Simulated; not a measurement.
Task: Excited configurations of Cm III: one electron is placed in a higher orbital outside [Rn] 5f7. The ground configuration is [Rn] 5f8. All-electron calculation, scalar-relativistic Kohn-Sham, SCAN, spin-polarised, spherical densities, finite nucleus; open shells are filled with parallel spins first (spin-orbit coupling, left out, can overturn this in heavy ions); meta-GGA in the generalised Kohn-Sham scheme; Fermi nuclear charge, rms radius 5.8153 fm. Program: a radial shooting solver on a logarithmic mesh with Libxc functionals. Excitation = E - E(ground); binding = E(ion) - E, where the ion is the core of charge +3; n* = 3/sqrt(2 binding) in atomic units, and the quantum defect is n - n*.

outer orbital  excitation (eV)  binding (eV)     n*  quantum defect  eigenvalue (eV)  <r> (bohr)
6d                       1.212        19.455  2.509           3.491          -15.320       2.514
7p                       6.305        14.362  2.920           4.080          -12.295       4.168
7d                      11.514         9.153  3.658           3.342           -7.684       5.970
7f                      15.594         5.073  4.913           2.087           -4.231       10.23

Estimate the row for 6f.

Result: excitation (eV) 12.948; binding (eV) 7.719; n* 3.983; quantum defect 2.017; eigenvalue (eV) -6.170; <r> (bohr) 5.875. The Delta-SCF ionisation energy is 20.667 eV (NIST Atomic Spectra Database: 20.1 eV, semi-empirical). Self-interaction in the functional shifts the binding energies and quantum defects, so they are the method's values and not measured ones. Open shells are spherical and high-spin; term and fine-structure splittings are not resolved. Spin-orbit splitting is averaged out at the scalar-relativistic level.

Timing: 7 timed runs behind this took 0.33 to 0.36 s of wall time each (median 0.36 s), on one thread (processor not recorded).
